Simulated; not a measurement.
Reaction (formal exchange of groups at the Se–C bond): `[SiH3]CC[SeH]` + `C=C(F)[SiH3]` → `C=C(F)[SiH2][SeH]` + `CC[SiH3]`

Computed with an electronic-structure code on PBE0-D4/def2-TZVP structures; ΔE is electronic, products minus reactants. CBS: MP2 limit from def2 TZ/QZ plus the TZ coupled-cluster correction, frozen cores. DFT in def2-TZVPP. For Se outer-core shells are correlated without core-valence functions, which leaves a few kJ/mol of doubt a bond. Scalar relativity is left out up to krypton. Each species was taken in one conformer, which may not be the lowest.

`[SiH3]CC[SeH]`:

Z-matrix (Å, degrees):
```
Si
C 1 1.884
H 1 1.488 2 110.2
H 1 1.487 2 110.5 3 120.3
H 1 1.488 2 110.1 3 -119.4
C 2 1.515 1 112.6 3 60.1
H 2 1.094 1 108.8 3 -177.3
H 2 1.095 1 108.2 3 -62.2
Se 6 1.962 2 114.6 1 177.6
H 6 1.090 2 112.1 1 -59.5
H 6 1.092 2 111.5 1 60.6
H 9 1.469 6 94.9 2 63.8
```

`C=C(F)[SiH3]`:

Cartesian coordinates in Å:
```
C -0.250 1.178 -1.016
C -0.531 0.032 -0.418
F -1.650 -0.641 -0.779
Si 0.475 -0.810 0.924
H -0.893 1.590 -1.786
H 0.641 1.724 -0.737
H 1.654 0.045 1.203
H -0.352 -0.965 2.148
H 0.907 -2.152 0.461
```

`C=C(F)[SiH2][SeH]`:

```xyz
10

C     0.661    0.786   -1.474
C     0.822    0.131   -0.334
F     2.001    0.213    0.317
Si   -0.480   -0.932    0.493
Se   -1.033   -0.164    2.559
H     1.453    1.389   -1.903
H    -0.284    0.721   -1.998
H    -1.643   -0.956   -0.428
H     0.041   -2.298    0.738
H    -1.538    1.110    2.030
```

`CC[SiH3]`:

Cartesian coordinates in Å:
```
C 1.154 -0.419 0.716
C 0.436 0.494 -0.274
Si -1.379 0.071 -0.497
H 2.207 -0.146 0.823
H 1.116 -1.463 0.395
H 0.698 -0.367 1.708
H 0.919 0.450 -1.256
H 0.504 1.539 0.049
H -2.099 0.175 0.802
H -1.528 -1.325 -0.996
H -2.027 0.991 -1.471
```

Q: Is it downhill or uphill in electronic energy at CCSD(T)/CBS, and by how much? (Estimate.)

A: Computed: Downhill: ΔE = -1.10 eV.

Q: What do these levels give: ωB97X-V, PBE0, SCS-MP2/def2-TZVPP, HF/def2-QZVPP, SCS-MP2/def2-QZVPP, CCSD/CBS(def2)? (Best estimate.)

A: the program gave: ωB97X-V -1.09, PBE0 -1.14, SCS-MP2/def2-TZVPP -1.05, HF/def2-QZVPP -1.11, SCS-MP2/def2-QZVPP -1.07, CCSD/CBS(def2) -1.11 eV.

Largest T1 diagnostic among the species: 0.013.

From PBE to PBE0 (25 % exact exchange), in def2-TZVPP and without D4, ΔE moves by −0.04 eV. In def2-TZVPP, CCSD(T) changes the Hartree–Fock value by +0.07 eV (the triples alone add +0.01 eV) and MP2 changes it by +0.04 eV.

Wall times of runs on species here (9 to 12 atoms): PBE0-D4/def2-TZVPP single point (4 runs), 2.3 to 4 s each on 2 to 4 threads; wB97X-V/def2-TZVPP single point (4 runs), 7 to 10 s each on 2 to 4 threads; PBE0-D4/def2-TZVP relaxation (4 runs), 15 to 45 s each on 2 to 4 threads; MP2/def2-QZVPP single point (4 runs), 15 to 30 s each on 2 to 4 threads; PBE0-D4/def2-TZVP vibrational analysis (2 runs), 94 s to 1.7 min each on 2 threads; CCSD(T)/def2-TZVPP single point (4 runs), 56 s to 4.4 min each on 2 to 4 threads. They ran on Arm Neoverse V1 or Arm Neoverse V2 (where recorded). Some hosts were shared, so the times are rough. The program was a development build.
